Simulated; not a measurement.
`N#[C][GeH2][SH]` + H₂O → `N#CO` + `[SH][GeH3]`  (formal hydrolysis of a C–Ge bond)

Program: an electronic-structure code. Geometries: PBE0-D4/def2-TZVP. ΔE: electronic, gas phase. CBS: MP2 limit from def2 TZ/QZ plus the TZ coupled-cluster correction, frozen cores. This one scheme is used for every species. Functionals use def2-TZVPP. B3LYP here is the variant with VWN-RPA as its local correlation; programs differ in this. For Ge outer-core shells are correlated without core-valence functions, which leaves a few kJ/mol of doubt a bond. Scalar relativity is left out up to krypton. One conformer a species, not always the lowest.

```csv
level,ΔE (kJ/mol),difference from CCSD(T)/CBS
BLYP-D4,95.2,-23.8
r2SCAN-D4,93.4,-25.6
PBE-QIDH,104.6,-14.4
B3LYP,93.5,-25.5
LC-ωPBE,95.0,-24.0
RPA@PBE/def2-TZVPP,113.2,-5.8
MP2/def2-SVP,92.9,-26.1
HF/def2-TZVPP,102.4,-16.6
CCSD(T)/def2-TZVPP,115.5,-3.5
MP2/def2-QZVPP,124.9,5.9
CCSD(T)/CBS,119.0,0
```

Question: What do rigid-rotor, harmonic-oscillator terms from PBE0-D4/def2-TZVP frequencies (298.15 K, 1 bar) make of the CCSD(T)/CBS value? (Estimate.)

Answer: the program gave: ΔZPE = -2.2 kJ/mol, ΔH = +113.4 kJ/mol, ΔS = 5 J/(mol·K), ΔG = +111.8 kJ/mol.

Largest T1 diagnostic among the species: 0.014.

Leaving LDA and LC-ωPBE aside and taking each functional with its dispersion term where it has one, the values, not all of them listed here, spread over 17.1 kJ/mol, from PBE-D4 to B2PLYP. LDA lies −12.4 kJ/mol from PBE without D4. From BLYP to BHLYP (50 % exact exchange), in def2-TZVPP and without D4, ΔE moves by +8.4 kJ/mol.

CCSD(T)/CBS has its own doubt, a few kJ/mol and more with outer-core shells, so smaller differences from it don't rank the levels.

Wall times of runs on species here (3 to 7 atoms): BLYP-D4/def2-TZVPP single point (4 runs), 0.2 to 1.3 s each on 2 threads; PBE-D4/def2-TZVPP single point (4 runs), 0.25 to 2 s each on 2 threads; CCSD(T)/def2-QZVPP single point (2 runs), 1.4 to 18 s each on 2 threads, plus one NVIDIA H100 GPU for one of the runs; PBE0-D4/def2-TZVP vibrational analysis (4 runs), 0.8 to 61 s each on 2 threads. They ran on AMD EPYC 7R13 or Intel Xeon 6975P-C (where recorded). Some hosts and some GPUs were shared, so the times are rough. The program was a development build.
